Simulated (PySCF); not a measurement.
# Radial density of At (astatine, neutral)

r2SCAN, [Xe] 4f14 5d10 6s1 6p6, 2S determinant (an excited configuration). Calculation: PySCF 2.14, in ANO-RCC-VTZP (8s7p5d3f2g, 93 functions); the spin-free X2C one-electron Hamiltonian (Gaussian nucleus).

| r (bohr) | 4πr²ρ (e/bohr) | 4πr²(ρα − ρβ) |
| --- | --- | --- |
| 0.0186 | 105.0 | 0.0021 |
| 0.0313 | 134.5 | 0.0180 |
| 0.0527 | 159.5 | 0.0107 |
| 0.0887 | 127.8 | 0.0029 |
| 0.149 | 147.2 | 0.0260 |
| 0.251 | 89.63 | 0.0575 |
| 0.422 | 85.14 | -0.0044 |
| 0.710 | 31.19 | 0.1491 |
| 1.19 | 14.84 | 0.2615 |
| 2.01 | 4.737 | 0.7435 |
| 3.38 | 1.350 | 0.0239 |
| 5.68 | 0.08130 | -0.0145 |
| 9.55 | 0.0001103 | -0.0001 |

Densities and radii are taken from the X2C orbitals without a picture-change correction, which distorts them close to the nucleus.

Spin-orbit coupling, which splits the p, d and f shells strongly at this Z, is absent.

Task: Where is the radial spin density 4πr²(ρα − ρβ) most negative, and why is it negative at all?

Result: Around r = 5.68 bohr, down to -0.0145 e/bohr: exchange with the open shell polarises the paired shells in an unrestricted calculation.
